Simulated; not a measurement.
Input (PBE0/def2-TZVP):

Input:
```yaml
crystal:
  periodic: [false, false, false]
  atoms:
    - {symbol: B, position_ang: [-0.00000000, -0.00000000, -0.78400376]}
    - {symbol: B, position_ang: [0.00000000, 0.00000000, 0.78400376]}
basis:
  gaussian:
    orbitals: def2-TZVP
hamiltonian:
  xc: {name: PBE0}
magnetization: {spin_polarized: true, initial_magnetization: 2}
relax: {f_tol: 0.003, max_steps: 100}
```

Output:

```
Functional definition: PBE0
integrals: 0.01 GiB planned
338 factors; their error is unknown
mean field: 0.12 GiB planned
mean field evaluation 1: about -1342.1732 eV, gradient 7.8e0 eV
mean field evaluation 2: about -1342.4820 eV, gradient 4.2e0 eV
mean field evaluation 4: about -1342.6258 eV, gradient 4.8e-2 eV
mean field evaluation 8: about -1342.6289 eV, gradient 2.8e-3 eV
mean field evaluation 16: about -1342.7596 eV, gradient 8.7e-1 eV
mean field evaluation 32: about -1342.6289 eV, gradient 1.1e-3 eV
mean field evaluation 64: about -1342.2315 eV, gradient 6.8e-1 eV
mean field -1343.02209952 eV, -49.3551518243 hartree, gradient 2.1e-5 eV, S^2 2.702194; 7 other end points of the search recorded, 0 dependent functions left out
the calculation of the forces begins
reference -1343.02212392 eV, -49.3551527209 hartree; 6, 4 occupied and 56, 58 virtual orbitals, 338 factors
relax step   1: F+E_penalty+E_count = -1343.02209952 eV  Δ(F+E_penalty+E_count) = +0.000e0 eV  max|allowed force component| = 1.590e-1 eV/Å  Δτ_max = 0.0000 Å  (232 SCF iters, accepted)
these checks for a lower state are left out or cut short: starts, cluster_reference, orbital_swaps, neighbouring_geometries, increment
integrals: 0.01 GiB planned
338 factors; their error is unknown
mean field: 0.12 GiB planned
mean field -1343.02254535 eV, -49.3551682081 hartree, gradient 1.9e-5 eV, S^2 2.705206; 0 other end points of the search recorded, 0 dependent functions left out
the calculation of the forces begins
reference -1343.02256973 eV, -49.3551691041 hartree; 6, 4 occupied and 56, 58 virtual orbitals, 338 factors
relax step   2: F+E_penalty+E_count = -1343.02254535 eV  Δ(F+E_penalty+E_count) = -4.458e-4 eV  max|allowed force component| = 5.146e-2 eV/Å  Δτ_max = 0.0021 Å  (51 SCF iters, accepted)
these checks for a lower state are left out or cut short: starts, cluster_reference, orbital_swaps, neighbouring_geometries, increment
integrals: 0.01 GiB planned
338 factors; their error is unknown
mean field: 0.12 GiB planned
mean field -1343.02259668 eV, -49.3551700945 hartree, gradient 2.2e-5 eV, S^2 2.706631; 0 other end points of the search recorded, 0 dependent functions left out
the calculation of the forces begins
reference -1343.02262105 eV, -49.3551709903 hartree; 6, 4 occupied and 56, 58 virtual orbitals, 338 factors
relax step   3: F+E_penalty+E_count = -1343.02259668 eV  Δ(F+E_penalty+E_count) = -5.133e-5 eV  max|allowed force component| = 4.734e-4 eV/Å  Δτ_max = 0.0010 Å  (42 SCF iters, accepted)
integrals: 0.01 GiB planned
338 factors; their error is unknown
mean field: 0.12 GiB planned
mean field evaluation 96: about -1342.6216 eV, gradient 1.2e-2 eV
mean field evaluation 128: about -1342.6186 eV, gradient 1.4e-3 eV
mean field -1343.02259668 eV, -49.3551700945 hartree, gradient 2.2e-5 eV, S^2 2.706631; 7 other end points of the search recorded, 0 dependent functions left out
the calculation of the forces begins
reference -1343.02262105 eV, -49.3551709903 hartree; 6, 4 occupied and 56, 58 virtual orbitals, 338 factors
Total energy: -1343.02262105 eV, -49.3551709903 hartree
Atom 0 at     0.000000    -0.000000    -0.780884 Å, force     0.000000    -0.000000    -0.000473 eV/Å
Atom 1 at    -0.000000     0.000000     0.780884 Å, force    -0.000000     0.000000     0.000473 eV/Å
Dipole moment:     0.000000     0.000000    -0.029219 e Å
```

The determinant is spin-contaminated: <S^2> is 2.71 against 2.00 for a pure state. It also breaks the inversion symmetry of B₂: the small dipole moment is an artefact of this, as a homonuclear diatomic has none. The energy and bond length are those of this broken-symmetry solution. A nearly pure triplet solution (<S^2> 2.01) lies higher, at -1342.62 eV, and is a saddle point with respect to orbital rotations.
